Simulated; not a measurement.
## Worked example: the barrier

An elementary step of CH6O2SSi, closed shell (CH₆O₂SSi ([CH3][Si]([OH])([OH])[SH]) → SiH₂SO₂ ([OH][Si]([OH])[S]) + CH₄; bonds formed: C2–H4; bonds broken: Si1–C2, S3–H4). “Start” is the structure reached by relaxing down from the saddle towards the reactants; PBE0-D4/def2-TZVP structures. The saddle:

Si1  (-0.654, 0.242, 0.351)
C2  (1.021, -0.078, -0.841)
S3  (-1.926, 0.807, -1.096)
H4  (-0.228, 0.281, -1.289)
O5  (-0.028, 1.275, 1.439)
O6  (-0.866, -1.175, 1.143)
H7  (1.655, 0.790, -0.674)
H8  (1.119, -0.393, -1.886)
H9  (1.349, -0.937, -0.249)
H10  (0.123, 0.915, 2.316)
H11  (-1.564, -1.728, 0.786)
(Å)

Program: an electronic-structure code. Basis: def2-TZVPP and def2-QZVPP. Cores are frozen in the correlated methods.

Energies in eV:

| quantity | saddle | start |
| --- | --- | --- |
| Hartree–Fock, triple zeta (X = 3) | -23883.88603 | -23886.81503 |
| Hartree–Fock, quadruple zeta (X = 4) | -23884.70301 | -23887.63152 |
| MP2 correlation, X = 3 | -26.72718 | -26.01058 |
| MP2 correlation, X = 4 | -28.84847 | -28.10477 |
| CCSD(T) correlation, X = 3 | -28.74500 | -28.15175 |

Task: Work out the barrier at the basis limit: extrapolate Hartree–Fock as E(X) = E∞ + A exp(−7.88 √X) and the MP2 correlation as E(X) = E∞ + B X^−2.97 (the exponents that Neese and Valeev fitted for def2-TZVPP and QZVPP), then add CCSD(T) − MP2 in triple zeta.

Result: Each step is linear, so take the differences first (saddle − start): Hartree–Fock 2.92900 (X = 3) and 2.92851 (X = 4); MP2 correlation -0.71660 and -0.74370; CCSD(T) correlation -0.59325.
Two points give E∞ = E(4) + w [E(4) − E(3)], with w = 1/(exp(7.88 (2 − √3)) − 1) = 0.1377 for Hartree–Fock and w = 1/((4/3)^2.97 − 1) = 0.7407 for the correlation.
Hartree–Fock: 2.92851 + 0.1377 × (-0.00049) = 2.9284 eV.
MP2 correlation: -0.74370 + 0.7407 × (-0.02710) = -0.7638 eV.
CCSD(T) − MP2: -0.59325 − (-0.71660) = 0.1233 eV.
Sum: 2.9284 + (-0.7638) + 0.1233 = 2.2879 eV, or 52.76 kcal/mol. Plain CCSD(T) in triple zeta gives 2.3357 eV, so the larger basis shifts the result by -0.0478 eV.

T1 diagnostic: at most 0.013.

Labels in which every atom is bracketed show which atoms are joined, not bond orders.

For scale, one of the runs: CCSD(T)/def2-TZVPP, 261 basis functions, launched by `dft run in.yaml --threads 8 --pin off --events-out ev --progress --plain --max-ram 19148MiB`. Time: 78 s of wall clock on 8 CPU threads of an Intel Xeon Platinum 8488C; the host was shared. Peak host memory: 6.2 GiB.
